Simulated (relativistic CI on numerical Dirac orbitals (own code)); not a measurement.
Computed by Dirac-Coulomb-Breit CI, orbitals from a KLI potential per configuration, QED by a radiative potential, unscaled Slater integrals (own radial code, finite nucleus).

The strongest absorption lines from the ground level of an ion, among the configurations computed and to levels below about 1560 eV (vacuum wavelength in Å, gf): 13.450 (0.00018), 19.648 (0.001), 34.706 (2.3), 117.85 (0.25).

Task: Which ion is it?
A. Fl52+
B. Ds46+
C. Ds48+
D. Sg44+

Result: C. Ds48+ has 62 electrons and the ground level 4f14 5s2 1S_0; the strongest line goes to 4f14 5s 5p 1P°_1. The pattern of lines fixes the number of electrons, and along that sequence the line energies rise steadily with the charge (about as its square where n changes within one kind of shell, about linearly where n is kept but much faster in heavy ions where fine structure, which grows about as Z⁴, sets the gap, and irregularly where shells cross), which fixes Z. Configurations outside the model, such as inner-shell arrays, can give stronger lines. At this charge energies of transitions that change n are usually good to better than 1 %, and those within a shell (Δn = 0) to a few per cent.

LS names give the leading component of a level, which can be under half, so a name can repeat, a term be missing and a line seem to break the LS rules.

Time and hardware: the calculation behind this needed 1.6 s of wall time on one thread of Intel Xeon 6975P-C (Granite Rapids). The host was shared, so the time is rough.
